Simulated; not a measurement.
The mean radii <r> (bohr) of the occupied orbitals of an atom or ion are listed with their occupations. Method: non-relativistic Kohn-Sham, LDA (Slater exchange, Perdew-Wang correlation), spin-unpolarised, spherical densities, point nucleus; computed with a radial shooting solver on a logarithmic mesh with Libxc functionals.

| orbital | occ. | <r> |
|---|---|---|
| 1s | 1 | 0.01533 |

Name the element and its charge.

Answer. Z = 98, californium, charge +97: Cf97+ in 1s1. The 1s radius gives Z: for a bare nucleus <r> = 1.5/Z, 0.01531 bohr for Z = 98, and the self-interaction of the functional makes it slightly larger (0.01533 here). The occupations add up to 1, and the charge is Z minus that.

Cost: the run behind this needed 0.02 s on one thread (processor not recorded).
